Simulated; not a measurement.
Consider the ligand exchange at a B–S bond: `FB(S)[CH2][GeH3]` + NH₃ → `NB(F)[CH2][GeH3]` + H₂S.

Computed with an electronic-structure code on PBE0-D4/def2-TZVP structures; ΔE is electronic, products minus reactants. CCSD(T)/CBS adds triple-zeta CCSD(T) − MP2 to the extrapolated MP2 energy (def2 sets, frozen cores). This one scheme is used for every species. DFT in def2-TZVPP. B3LYP here is the variant with VWN-RPA as its local correlation; programs differ in this. For Ge outer-core shells are correlated without core-valence functions, which leaves a few kJ/mol of doubt a bond. Scalar relativity is left out up to krypton. Each species was taken in one conformer, which may not be the lowest.

| level | ΔE (kJ/mol) | difference from CCSD(T)/CBS |
| --- | --- | --- |
| PBE0-D4 | -42.6 | 2.0 |
| B3LYP-D4 | -47.3 | -2.7 |
| B3LYP | -50.8 | -6.2 |
| HF/def2-TZVPP | -59.2 | -14.6 |
| MP2/def2-TZVPP | -42.3 | 2.3 |
| HF/def2-QZVPP | -59.7 | -15.1 |
| MP2/def2-QZVPP | -41.7 | 2.9 |
| SCS-MP2/def2-QZVPP | -45.4 | -0.8 |
| HF/CBS(def2) | -59.8 | -15.2 |
| CCSD/CBS(def2) | -48.1 | -3.5 |
| CCSD(T)/CBS | -44.6 | 0 |

Largest T1 diagnostic among the species: 0.012.

In def2-TZVPP, CCSD(T) changes the Hartree–Fock value by +13.3 kJ/mol (the triples alone add +3.5 kJ/mol) and MP2 changes it by +16.9 kJ/mol. The D4 term adds +3.5 kJ/mol with B3LYP and +1.8 kJ/mol with PBE0; it sums over pairs of atoms, weighted by their polarisabilities, and B3LYP, whose exchange is more repulsive, gets the larger term. From PBE to PBE0 (25 % exact exchange), in def2-TZVPP and without D4, ΔE moves by −3.9 kJ/mol.

CCSD(T)/CBS has its own doubt, a few kJ/mol and more with outer-core shells, so smaller differences from it don't rank the levels.

Wall times of runs on species here (3 to 12 atoms): PBE0-D4/def2-TZVPP single point (4 runs), 0.25 to 7 s each on 2 to 4 threads; PBE0-D4/def2-TZVP vibrational analysis (2 runs), 2.9 to 7.5 s each on 2 threads; PBE0-D4/def2-TZVP relaxation (4 runs), 0.6 s to 1.8 min each on 2 to 4 threads; CCSD(T)/def2-TZVPP single point (4 runs), 0.3 s to 8.9 min each on 2 to 4 threads. They ran on various AMD EPYC and Arm Neoverse processors (where recorded). Some hosts were shared, and the program was a development build.
